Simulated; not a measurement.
Reactions of CH6ClGaSi (`Cl[SiH2][CH2][GaH2]`).

Program: an electronic-structure code. Geometries: PBE0-D4/def2-TZVP. ΔE: electronic, gas phase. CCSD(T)/CBS adds triple-zeta CCSD(T) − MP2 to the extrapolated MP2 energy (def2 sets, frozen cores). This one scheme is used for every species. For Ga outer-core shells are correlated without core-valence functions, which leaves a few kJ/mol of doubt a bond. Scalar relativity is left out up to krypton. One conformer a species, not always the lowest. Close contacts that the SMILES don't draw, and that count in the energies: Ga···Cl 2.78 Å in `Cl[SiH2][CH2][GaH2]`.

Question: Order these by ΔE at CCSD(T)/CBS, lowest first. (Best estimate.)
A. `Cl[SiH2][CH2][GaH2]` + SiH₄ → `[SiH3][SiH2][CH2][GaH2]` + HCl
B. `Cl[SiH2][CH2][GaH2]` + `F[SiH2]N[SiH3]` → `F[SiH2][N]([SiH3])[GaH2]` + `C[SiH2]Cl`
C. `Cl[SiH2][CH2][GaH2]` + HCl → `ClC[SiH2]Cl` + `[GaH3]`
D. `Cl[SiH2][CH2][GaH2]` + `N#CO` → `N#C[O][GaH2]` + `C[SiH2]Cl`
E. `Cl[SiH2][CH2][GaH2]` + PH₃ → `[PH2][GaH2]` + `C[SiH2]Cl`
F. `Cl[SiH2][CH2][GaH2]` + BH₃ → `BC[SiH2]Cl` + `[GaH3]`
G. `Cl[SiH2][CH2][GaH2]` + H₂O → `O[CH2][GaH2]` + `[SiH3]Cl`

Answer: D (-89.0 kJ/mol), B (-52.2 kJ/mol), E (-34.5 kJ/mol), F (-0.9 kJ/mol), C (+98.3 kJ/mol), A (+112.4 kJ/mol), G (+157.5 kJ/mol).

Largest T1 diagnostic: 0.015, for `N#C[O][GaH2]`.

Wall-clock times of runs on species here: PBE0-D4/def2-TZVP vibrational analysis (15 runs), 0.8 s to 4 min each. They ran on 2 threads of various AMD EPYC, Arm Neoverse and Intel Xeon processors (where recorded), plus one NVIDIA H100 GPU for one of the runs. Some shared hosts and GPUs; development build.
